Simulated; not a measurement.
def2 core potentials replace the inner electrons of Sn.

Cartesian coordinates (Å):
```xyz
32

C     -1.6460     2.3304     1.1367
N     -0.6490     1.7645     0.2737
C     -0.5710     2.3702    -1.0263
Sn     0.0983    -0.1054     0.5781
C      0.2541    -0.4429     2.6874
N      1.9130    -0.3587    -0.2934
C      3.1117     0.0982     0.3507
C      2.0271    -0.5268    -1.7160
N     -1.0499    -1.3792    -0.5271
C     -0.7258    -2.7769    -0.5930
C     -2.4272    -1.0689    -0.7881
H     -1.4718     3.4139     1.2965
H     -2.6834     2.2305     0.7465
H     -1.6259     1.8546     2.1307
H     -1.5018     2.2617    -1.6255
H      0.2502     1.9302    -1.6135
H     -0.3663     3.4571    -0.9483
H      0.9101    -1.3053     2.8695
H     -0.7383    -0.6526     3.1098
H      0.6751     0.4456     3.1782
H      2.9728     0.1719     1.4417
H      3.4531     1.0947    -0.0046
H      3.9518    -0.6053     0.1806
H      1.0658    -0.8595    -2.1379
H      2.3258     0.4046    -2.2451
H      2.7868    -1.2936    -1.9700
H     -1.2715    -3.3984     0.1511
H      0.3533    -2.9327    -0.4322
H     -0.9666    -3.1946    -1.5914
H     -2.7221    -1.3876    -1.8083
H     -2.5952     0.0180    -0.7261
H     -3.1371    -1.5579    -0.0847
```
Charge 0, multiplicity 1.

Level of theory: the program with frozen-core CCSD(T)/def2-SVP // PBE0-D3(BJ)/def2-SVP.

| Property | Value |
|---|---|
| HF energy | -653.62217 Ha |
| MP2 correlation energy | -1.64687 Ha |

### Question
Estimate the CCSD correlation energy, the (T) correction, the total energy and the T1 diagnostic.

### Answer

```
Quantity                        Result
-----------------------  -------------
CCSD correlation energy    -1.77660 Ha
(T) correction             -0.05536 Ha
CCSD(T) total energy     -655.45412 Ha
T1 diagnostic                    0.010
```
